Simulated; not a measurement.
Basis-set extrapolation for CH6BClSi, SMILES `B[SiH](C)Cl` (PBE0-D4/def2-TZVP geometry, frozen core). Multiplicity 1, RHF reference.

```tsv
	def2-TZVPP	def2-QZVPP
HF	-814.555442	-814.580323
MP2 correlation	-0.588295	-0.635104
CCSD(T) correlation	-0.672844	not run
```

Energies in hartree. Use E(X) = E(∞) + A·exp(−7.88·√X) for Hartree–Fock and E(X) = E(∞) + B·X^(−2.97) for correlation, with X = 3 and 4, and add CCSD(T) minus MP2 of the smaller set to the MP2 limit.

Problem. What is the CCSD(T) energy at the basis-set limit?

Solution. HF limit: -814.580323 + (-0.024881) × 0.13774 = -814.58375. MP2 limit: -0.635104 + (-0.046809) × 0.74074 = -0.66978. Higher-order term: -0.672844 − (-0.588295) = -0.08455. Total: -815.33808 hartree, 2.99 eV below CCSD(T)/def2-TZVPP.

Wall times of runs on this molecule (10 atoms): PBE0-D4/def2-TZVPP single point, 4.1 s; PBE0-D4/def2-TZVP vibrational analysis, 2.7 min. They ran on 2 threads of Arm Neoverse V2. The hosts were shared with other jobs. The program was a development build.
